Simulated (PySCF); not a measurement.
Species: C2H4F3Si (doublet state).
Structure used (GFN2-xTB), in Å, numbered top down from 1:
```xyz
10
C2H4F3Si angstrom
F     -0.979    1.491    0.199
C     -1.012    0.154    0.350
F     -0.718   -0.081    1.642
F     -2.303   -0.202    0.196
C     -0.083   -0.553   -0.588
Si     1.704    0.048   -0.260
H     -0.196   -1.623   -0.418
H     -0.412   -0.334   -1.603
H      1.853    1.453   -0.603
H      2.155   -0.351    1.064
```

The hyperfine couplings belong to this conformer and change with its torsions.

Identity: `C([SiH2])C(F)(F)F` [radical].

Computed with PySCF 2.14.0, UKS B3LYP, pcH-1 on C F H Si, non-relativistic, mean-field spin-orbit, GIAO. Isolated species at its GFN2-xTB geometry (one conformer only). The geometry wasn't refined by DFT: couplings that depend on bond lengths, twists or pyramidal angles can differ widely from those at the functional's own minimum, by a factor of two or more for some ions and for spin on atoms past the first row. Stability of the SCF solution: not tested.

(1) Break the g tensor into its mass correction, gauge correction and orbital-Zeeman/spin–orbit terms.

(2) What effective moment and Curie constant follow for a powder?

(3) What are the electron Larmor frequencies g μB B/h along the three axes at 1200 mT?

(4) Average each term over the three axes. Which is largest in size?

(5) In a frozen sample, at which fields do the three g values resonate at 9.5, 34, 94 and 263 GHz (hyperfine left aside), and which band first spreads them over more than twice a line width of 0.3 mT?

Results:

(1) 
| Δg (ppm) | 1 | 2 | 3 |
| --- | --- | --- | --- |
| relativistic mass correction | -136 | -136 | -136 |
| gauge correction | 10 | 72 | 61 |
| orbital Zeeman/spin–orbit | -36 | 1850 | 2327 |
| total | -162 | 1785 | 2252 |

So g = 2.00216, 2.00410, 2.00457 and g_iso = 2.00361; the tensor is rhombic: the two nearest values differ by 19 % of g3 − g1. Axes: g3 points within 13° of the C5–Si6 bond.

(2) With the mean of g² = 4.0145 and S(S+1) = 0.75: μ_eff = √(⟨g²⟩S(S+1)) = 1.735 μB and χT = 0.12505·⟨g²⟩·S(S+1) = 0.377 cm³ K/mol (cgs; spin-Hamiltonian part alone).

(3) 33.6272, 33.6599, 33.6678 GHz for g1, g2 and g3, a range of 40.5 MHz.

(4) The orbital-Zeeman/spin–orbit term 1380, the mass correction -136 and the gauge correction 48 ppm, for a total of 1292 ppm. The orbital-Zeeman/spin–orbit term is the largest in size. The mass correction is the same along every axis, so the anisotropy comes from the other two: their spans along these axes are 61 (gauge) and 2363 ppm (orbital Zeeman/spin–orbit).

(5) 
| band | GHz | B(g3) mT | B(g2) mT | B(g1) mT | spread mT |
| --- | --- | --- | --- | --- | --- |
| X | 9.5 | 338.60 | 338.68 | 339.01 | 0.41 |
| Q | 34.0 | 1211.84 | 1212.12 | 1213.30 | 1.46 |
| W | 94.0 | 3350.39 | 3351.17 | 3354.43 | 4.04 |
| J | 263.0 | 9373.95 | 9376.13 | 9385.25 | 11.30 |

The spread grows in proportion to the frequency. Q band is the first where it exceeds 0.6 mT.

The largest Mulliken spin population is on Si6 (+1.00). The angles at Si6 add up to 338.6°, so it is pyramidal.

The HOMO–LUMO gaps are 6.46 eV among the α and 6.77 eV among the β orbitals.

Cost: the PySCF run behind this (10 atoms in its input) took 33 s (wall time) on one thread of Arm Neoverse V2, with a peak memory of 0.69 GiB. The host was shared with other jobs.
